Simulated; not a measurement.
```yaml
crystal:
  periodic: [false, false, false]
  atoms:
    - {symbol: C, position_ang: [0.281970, -1.362919, 1.071621]}
    - {symbol: C, position_ang: [0.049424, -0.239350, 0.188216]}
    - {symbol: C, position_ang: [-0.144763, 0.700990, -0.551028]}
    - {symbol: Zn, position_ang: [-0.442052, 2.136443, -1.680057]}
    - {symbol: Cl, position_ang: [-0.778003, 3.758698, -2.955644]}
    - {symbol: H, position_ang: [-0.226827, -1.217575, 2.027749]}
    - {symbol: H, position_ang: [-0.089034, -2.290138, 0.627908]}
    - {symbol: H, position_ang: [1.349284, -1.486148, 1.271225]}
basis:
  gaussian: {orbitals: cc-pVTZ-DK}
magnetization: {spin_polarized: true, initial_magnetization: 0}
hamiltonian: {xc: {name: PBE0}, dispersion: d3bj}
scf: {lower_state_search: full}
```

```sh
$ dft run in.yaml --threads 4 --pin off --events-out ev --progress --plain --max-ram 10444MiB
```

Output, abridged:

```
Functional definition: PBE0
1649 factors; their error is unknown
mean field evaluation 1: about -64569.5973 eV, gradient 5.0e1 eV
mean field evaluation 2: about -64548.7417 eV, gradient 9.6e1 eV
mean field evaluation 4: about -64578.5631 eV, gradient 8.9e0 eV
mean field evaluation 8: about -64578.8893 eV, gradient 2.0e-1 eV
mean field evaluation 16: about -64579.1296 eV, gradient 6.4e-4 eV
mean field -64579.12961248 eV, -2373.2392399525 hartree, gradient 1.2e-5 eV, S^2 0.000000; 2 other end points of the search recorded, 0 dependent functions left out
reference -64579.12964720 eV, -2373.2392412282 hartree; 34, 34 occupied and 200, 200 virtual orbitals, 1649 factors
Total energy: -64579.26879071 eV, -2373.2443546581 hartree
Relativity: scalar
```

Hardware: 4 threads of an Arm Neoverse V2 on a shared host. Wall time 13 s, peak host memory 1 GiB.
